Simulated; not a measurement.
Stretching the B1–H2 bond in BH6N (SMILES B.N) (multiplicity 1 held, fragments rigid). Energies count from the point at 1.208 Å.
Geometry at that point (charge 0, multiplicity 1):
```tsv
atom	x (Å)	y (Å)	z (Å)
B	0.2411	0.7165	0.5414
H	1.0605	0.2665	1.3068
H	0.6902	1.5428	-0.2170
H	-0.7851	1.0601	1.0786
N	-0.1889	-0.5612	-0.4241
H	-0.5824	-1.3176	0.1283
H	0.6167	-0.9253	-0.9248
H	-0.8834	-0.2803	-1.1103
```

R- and RO- levels are restricted; in cc, def2 and unpolarised 6-31G sets they are followed outwards from rest. Unrestricted levels (U-) break spin symmetry where that is lower. Active spaces are followed from a long bond inwards. Levels need not reach the same state.

Cores are frozen in the correlated methods.

Run with an electronic-structure code (Gaussian orbitals). Values without a source in brackets are computed.

```
level                                  energy at R = 3.866 Å (kcal/mol)
-------------------------------------  --------------------------------
R-HF/cc-pVDZ                                                     148.34
R-MP2/cc-pVDZ                                                       ___
U-CCSD/cc-pVDZ                                                   104.23
R-CCSD(T)/cc-pVDZ                                                 86.76
U-CCSD(T)/cc-pVDZ                                                104.53
CASSCF(2,2)/cc-pVDZ                                                 ___
FIC-NEVPT4(SD) on CASSCF(2,2)/cc-pVDZ                            103.03
FIC-MRCISD on CASSCF(2,2)/cc-pVDZ                                102.12
FIC-MRCISD+Q on CASSCF(2,2)/cc-pVDZ                              103.50
```

At this length restricted coupled cluster has broken down: the R-CCSD(T) value, well below the unrestricted and multireference ones shown, is a failure of the method and not the bond's true energy.

### Question
Fill in the missing entries.

### Answer

- R-MP2/cc-pVDZ, energy at R = 3.866 Å (kcal/mol): 138.54
- CASSCF(2,2)/cc-pVDZ, energy at R = 3.866 Å (kcal/mol): 93.30

Doubts at one or more of the structures used: a restricted determinant that unrestricted orbitals would lower (R-HF/cc-pVDZ, R-MP2/cc-pVDZ, R-CCSD(T)/cc-pVDZ); a spin-contaminated determinant (U-CCSD/cc-pVDZ, U-CCSD(T)/cc-pVDZ); other coupled-cluster roots lie near (R-CCSD(T)/cc-pVDZ); T1 above 0.05 (R-CCSD(T)/cc-pVDZ).

The program is a quantum-chemistry and plane-wave code.
